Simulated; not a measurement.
Reactions of `[CH3][Ga]([Cl])[I]`.

Gas-phase electronic energies from the program, PBE0-D4/def2-TZVP geometries. CCSD(T)/CBS adds triple-zeta CCSD(T) − MP2 to the extrapolated MP2 energy (def2 sets, frozen cores). This one scheme is used for every species. Double bonds are as drawn, so ΔE can hold a change between cis and trans. Functionals use def2-TZVPP. B3LYP here is the variant with VWN-RPA as its local correlation; programs differ in this. def2 core potentials past Kr. For Br, Ga, I outer-core shells are correlated without core-valence functions, which leaves a few kJ/mol of doubt a bond. Scalar relativity is left out up to krypton. One conformer a species, not always the lowest.

```json
{"reaction": "`[CH3][Ga]([Cl])[I]` + `CO/C=C/F` → `C[O][Ga]([CH3])[Cl]` + `F/C=C\\I`", "B3LYP-D4 (kJ/mol)": "66", "ωB97X-V (kJ/mol)": "66", "r2SCAN-D4 (kJ/mol)": "68", "CCSD(T)/CBS(def2) (kJ/mol)": "58"}
{"reaction": "`[CH3][Ga]([Cl])[I]` + `CCCC#N` → `[CH3][Ga]([Cl])[C]#N` + `CCCI`", "B3LYP-D4 (kJ/mol)": "131", "ωB97X-V (kJ/mol)": "130", "r2SCAN-D4 (kJ/mol)": "136", "CCSD(T)/CBS(def2) (kJ/mol)": "122"}
{"reaction": "`[CH3][Ga]([Cl])[I]` + `[SiH3]C(Cl)Cl` → `[CH3][Ga]([Cl])[Cl]` + `[SiH3]C(Cl)I`", "B3LYP-D4 (kJ/mol)": "-7", "ωB97X-V (kJ/mol)": "-6", "r2SCAN-D4 (kJ/mol)": "-7", "CCSD(T)/CBS(def2) (kJ/mol)": "-12"}
{"reaction": "`[CH3][Ga]([Cl])[I]` + `CC(C)C` → `C[CH](C)[Ga]([CH3])[Cl]` + `CI`", "B3LYP-D4 (kJ/mol)": "163", "ωB97X-V (kJ/mol)": "168", "r2SCAN-D4 (kJ/mol)": "170", "CCSD(T)/CBS(def2) (kJ/mol)": "160"}
{"reaction": "`[CH3][Ga]([Cl])[I]` + H–F → `[CH3][GaH][Cl]` + `FI`", "B3LYP-D4 (kJ/mol)": "282", "ωB97X-V (kJ/mol)": "282", "r2SCAN-D4 (kJ/mol)": "293", "CCSD(T)/CBS(def2) (kJ/mol)": "302"}
{"reaction": "`[CH3][Ga]([Cl])[I]` + NH₃ → `[CH3][Ga]([NH2])[Cl]` + HI", "B3LYP-D4 (kJ/mol)": "91", "ωB97X-V (kJ/mol)": "86", "r2SCAN-D4 (kJ/mol)": "92", "CCSD(T)/CBS(def2) (kJ/mol)": "88"}
{"reaction": "`[CH3][Ga]([Cl])[I]` + `[Cl][GaH][Cl]` → `[Cl][Ga]([Cl])[I]` + `[CH3][GaH][Cl]`", "B3LYP-D4 (kJ/mol)": "17", "ωB97X-V (kJ/mol)": "17", "r2SCAN-D4 (kJ/mol)": "18", "CCSD(T)/CBS(def2) (kJ/mol)": "18"}
{"reaction": "`[CH3][Ga]([Cl])[I]` + `[F][Al]([Cl])[Br]` → `[CH3][Ga]([F])[I]` + `[Cl][Al]([Cl])[Br]`", "B3LYP-D4 (kJ/mol)": "52", "ωB97X-V (kJ/mol)": "48", "r2SCAN-D4 (kJ/mol)": "49", "CCSD(T)/CBS(def2) (kJ/mol)": "54"}
```

Largest T1 diagnostic: 0.013, for `C[O][Ga]([CH3])[Cl]`.

Wall times of runs on species here (2 to 16 atoms): PBE0-D4/def2-TZVPP single point (24 runs), 0.15 to 11 s each on 2 to 4 threads, plus one NVIDIA H100 GPU for one of the runs; r2SCAN-D4/def2-TZVPP single point (24 runs), 0.5 to 13 s each on 2 to 4 threads, plus one NVIDIA H100 GPU for one of the runs; PBE0-D4/def2-TZVP relaxation (24 runs), 0.76 to 65 s each on 2 to 4 threads, plus one NVIDIA H100 GPU for one of the runs; PBE0-D4/def2-TZVP vibrational analysis (21 runs), 1.2 s to 4.1 min each on 2 to 4 threads, plus one NVIDIA H100 GPU for one of the runs. They ran on various AMD EPYC, Arm Neoverse and Intel Xeon processors (where recorded). Some hosts and some GPUs were shared, and the program was a development build.
